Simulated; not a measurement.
Reactions of C3H8BF, SMILES `CBCCF`.

Program: an electronic-structure code. Geometries: PBE0-D4/def2-TZVP. ΔE: electronic, gas phase. CBS: MP2 limit from def2 TZ/QZ plus the TZ coupled-cluster correction, frozen cores. This one scheme is used for every species. DFT in def2-TZVPP. B3LYP here is the variant with VWN-RPA as its local correlation; programs differ in this. One conformer a species, not always the lowest.

```tsv
reaction	PBE-D4 (kJ/mol)	B3LYP-D4 (kJ/mol)	B2PLYP (kJ/mol)	CCSD(T)/CBS(def2) (kJ/mol)
`CBCCF` + `OC(F)F` → `CBC(O)(F)F` + `CCF`	17	17	19	21
`CBCCF` + H₂S → `CBS` + `CCF`	-100	-96	-99	-95
`CBCCF` + `[AlH3]` → `CB[CH2][AlH2]` + `CF`	-68	-64	-65	-65
`CBCCF` + `O=CO` → `CBOC=O` + `CCF`	-100	-111	-114	-110
`CBCCF` + `NCF` → `FCNCF` + `CBC`	-1	-1	0	4
`CBCCF` + `CC(O)F` → `CC(F)OCCF` + `BC`	91	83	84	87
`CBCCF` + H–F → `CBCF` + `CF`	62	56	59	74
`CBCCF` + `C[SiH2]N` → `CBN[SiH2]C` + `CCF`	-135	-139	-137	-136
`CBCCF` + `N[SiH](O)F` → `N[SiH](F)OCF` + `CBC`	18	14	17	23
```

Largest T1 diagnostic: 0.016, for `O=CO`.

Wall-clock times of runs on species here: PBE0-D4/def2-TZVP vibrational analysis (18 runs), 1.2 s to 3.9 min each. They ran on 2 to 4 threads of various AMD EPYC, Arm Neoverse and Intel Xeon processors (where recorded). Some shared hosts; development build.
